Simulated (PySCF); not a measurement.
CdSe (SMILES [Se]=[Cd]), singlet, at a GFN2-xTB geometry (such geometries of metal compounds can be far from the true shape) (all electrons, no relativity).

Here is a job for PySCF.
```python
from pyscf import gto, scf, dft

mol = gto.Mole()
mol.atom = '''
    Cd   -0.000000   -0.000000   -0.959416
    Se    0.000000    0.000000    1.354470
'''
mol.basis = '3-21g'
mol.charge = 0
mol.spin = 0
mol.verbose = 4
mol.build()

mf = dft.RKS(mol)
mf.xc = 'blyp'
mf.kernel()
```

Task: What does this run give for the nuclear repulsion energy, HOMO energy, dipole moment, total energy, number of basis functions, HOMO-LUMO gap?

Result: 
The nuclear repulsion energy is 373.2324 Eh. The HOMO energy comes out as -4.70 eV, the dipole moment is 4.71 D and the total energy is -213134.0971 eV. The number of basis functions comes out as 58 and the HOMO-LUMO gap is 0.38 eV.
